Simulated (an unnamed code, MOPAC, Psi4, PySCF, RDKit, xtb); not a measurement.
Dimer: H2O (SMILES O) (first 3 atoms) with CHF3 (SMILES FC(F)F); geometry from B3LYP-D3(BJ)/def2-TZVP, rigid monomers moved along the line of their centres of mass till O1···H8 is 3.06 Å.
(charge 0, multiplicity 1):
```xyz
8

O      0.208    -0.057     0.033
H      0.331     0.773    -0.439
H      0.694    -0.718    -0.472
F      0.626     1.135     4.542
C      0.234    -0.096     4.164
F     -0.889    -0.399     4.836
F      1.190    -0.967     4.534
H      0.074    -0.134     3.088
```

```
level                                                     interaction energy (kJ/mol)  minus MP2/CBS(aug-cc-pVDZ, aug-cc-pVTZ) + ΔCCSD(T)/aug-cc-pVDZ  cost
--------------------------------------------------------  ---------------------------  --------------------------------------------------------------  ----
MMFF94                                                                          -10.2                                                            -1.4     -
UFF                                                                              -1.0                                                             7.8     -
AM1                                                                              -6.1                                                             2.8     -
PM3                                                                              -5.4                                                             3.5     -
PM6                                                                              -6.6                                                             2.3     -
PM7                                                                              -8.1                                                             0.7     -
GFN1-xTB                                                                         -8.7                                                             0.2     -
GFN2-xTB                                                                        -10.7                                                            -1.8     -
HF/STO-3G (no counterpoise)                                                      -4.6                                                             4.3     -
HF/3-21G (no counterpoise)                                                      -15.7                                                            -6.8     -
HF/6-31G* (no counterpoise)                                                     -11.3                                                            -2.5     -
HF/aug-cc-pVDZ                                                                   -9.0                                                            -0.1     -
HF/aug-cc-pVTZ                                                                   -8.9                                                             0.0     -
PBE/def2-TZVPPD                                                                  -7.9                                                             1.0    ×1
PBE-D3(BJ)/def2-TZVPPD                                                           -8.7                                                             0.2    ×1
PBE-D4/def2-TZVPPD                                                               -8.8                                                             0.1    ×1
BP86/6-31G* (no counterpoise)                                                    -9.2                                                            -0.3     -
r2SCAN/def2-TZVPPD                                                               -7.6                                                             1.2    ×1
r2SCAN-D3(BJ)/def2-TZVPPD                                                        -8.1                                                             0.7    ×1
r2SCAN-D4/def2-TZVPPD                                                            -8.1                                                             0.7    ×1
B3LYP/3-21G (no counterpoise)                                                   -14.4                                                            -5.6     -
B3LYP/6-31G*                                                                     -7.9                                                             0.9     -
B3LYP/6-31G* (no counterpoise)                                                  -10.7                                                            -1.8     -
B3LYP/6-311+G** (no counterpoise)                                                -9.8                                                            -0.9     -
B3LYP/def2-TZVPPD                                                                -7.5                                                             1.3    ×1
B3LYP-D4/def2-TZVPPD                                                             -8.7                                                             0.2    ×1
PBE0/def2-TZVPPD                                                                 -8.3                                                             0.6    ×1
PBE0-D3(BJ)/def2-TZVPPD                                                          -9.1                                                            -0.2    ×1
PBE0-D4/def2-TZVPPD                                                              -9.1                                                            -0.3    ×1
wB97X-V/def2-TZVPPD                                                              -8.9                                                            -0.1    ×3
wB97M-V/def2-TZVPPD                                                              -8.7                                                             0.2    ×3
MP2/6-31G*                                                                       -9.0                                                            -0.1     -
MP2/6-31G* (no counterpoise)                                                    -11.6                                                            -2.8     -
MP2/aug-cc-pVDZ                                                                  -8.6                                                             0.3     -
MP2/CBS(aug-cc-pVDZ, aug-cc-pVTZ)                                                -8.8                                                             0.1     -
SCS-MP2/aug-cc-pVTZ                                                              -8.4                                                             0.4     -
CCSD/aug-cc-pVDZ                                                                 -8.7                                                             0.2     -
CCSD(T)/aug-cc-pVDZ                                                              -8.6                                                             0.2   ×10
MP2/CBS(aug-cc-pVDZ, aug-cc-pVTZ) + ΔCCSD(T)/aug-cc-pVDZ                         -8.9                                                             0.0   ×10
SAPT0/jun-cc-pV(D+d)Z                                                           -10.8                                                            -1.9     -
```

 The comparison column counts from a level with limits of its own.

The rows run from -15.7 (HF/3-21G (no counterpoise)) to -1.0 kJ/mol (UFF). The dispersion term adds -0.8 in PBE-D3(BJ), -0.9 in PBE-D4, -0.5 in r2SCAN-D3(BJ). The 6 functionals in def2-TZVPPD without D3 or D4 span 1.4, from wB97X-V to B3LYP.

Monomers are frozen at their geometry in the pair; levels with a basis set take the counterpoise correction. Rows marked so take none. RDKit's UFF carries no charges.

Correlated levels freeze the cores. CBS(a, b) extrapolates the correlation energy as X⁻³ and adds the Hartree–Fock energy of set b. Rows in 3-21G, 6-311+G**, 6-31G*, STO-3G carry no dispersion term and start afresh at each structure (6-31G* with six Cartesian d functions). MP2/6-31G* freezes PySCF's default core. The state that AM1, PM3, PM6, PM7 reach isn't checked; PM7 holds dispersion and hydrogen-bond terms.

The values were computed with the unnamed code (Gaussian orbitals); MOPAC for AM1, PM3, PM6, PM7 (differences of heats of formation); Psi4 for SAPT; PySCF for 3-21G rows, 6-311+G** rows, 6-31G* rows, STO-3G rows, the dispersion terms; RDKit for the force fields; xtb for the GFN methods. Values without a source in brackets are computed.

Costs are rough ratios of core time to PBE/def2-TZVPPD (about 7 s over the structures, on one shared machine); a dash marks a level with no comparable run of its own.

The unnamed code is a first-principles code.
